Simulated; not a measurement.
Reactions of `BN1C[SiH2]1`.

Gas-phase electronic energies from the program, PBE0-D4/def2-TZVP geometries. CBS: MP2 limit from def2 TZ/QZ plus the TZ coupled-cluster correction, frozen cores. This one scheme is used for every species. Functionals use def2-TZVPP. For Se outer-core shells are correlated without core-valence functions, which leaves a few kJ/mol of doubt a bond. Scalar relativity is left out up to krypton. One conformer a species, not always the lowest. Close contacts that the SMILES don't draw, and that count in the energies: O···B 1.68 Å in `BCO`; O···B 1.66 Å in `BC(O)O`; B···O 1.72 Å in `BOC(B)O`.

| reaction | CCSD(T)/CBS(def2) (kcal/mol) |
| --- | --- |
| `BN1C[SiH2]1` + `CCO` → `BCO` + `CN1C[SiH2]1` | ? |
| `BN1C[SiH2]1` + `N=CF` → `BC(=N)F` + `C1N[SiH2]1` | ? |
| `BN1C[SiH2]1` + `CB(N)N` → `BNB(C)N` + `C1N[SiH2]1` | 2.4 |
| `BN1C[SiH2]1` + `BC(O)O` → `BOC(B)O` + `C1N[SiH2]1` | 5.3 |
| `BN1C[SiH2]1` + `OCO` → `BOCO` + `C1N[SiH2]1` | ? |
| `BN1C[SiH2]1` + `[SiH3]S` → `BS[SiH3]` + `C1N[SiH2]1` | 11.8 |
| `BN1C[SiH2]1` + `[SiH3][SiH2][SeH]` → `B[Se][SiH2][SiH3]` + `C1N[SiH2]1` | 12.4 |
| `BN1C[SiH2]1` + `BCC(C)C` → `BCC(B)C` + `CN1C[SiH2]1` | 38.6 |
| `BN1C[SiH2]1` + `BC(=C)C` → `BC(B)=C` + `CN1C[SiH2]1` | 39.1 |

Question: Fill in the missing values. (An estimate is asked.)

Answer: The calculation gave: `BN1C[SiH2]1` + `CCO` → `BCO` + `CN1C[SiH2]1`: +43.2 kcal/mol; `BN1C[SiH2]1` + `N=CF` → `BC(=N)F` + `C1N[SiH2]1`: +33.5 kcal/mol; `BN1C[SiH2]1` + `OCO` → `BOCO` + `C1N[SiH2]1`: +1.0 kcal/mol.

Largest T1 diagnostic: 0.014, for `BC(=N)F`.

Wall times of runs on species here (5 to 16 atoms): PBE0-D4/def2-TZVPP single point (21 runs), 0.75 to 4.7 s each; PBE0-D4/def2-TZVP vibrational analysis (19 runs), 18 s to 4.3 min each. They ran on 2 to 4 threads of various AMD EPYC, Arm Neoverse and Intel Xeon processors (where recorded). Some hosts were shared, and the program was a development build.
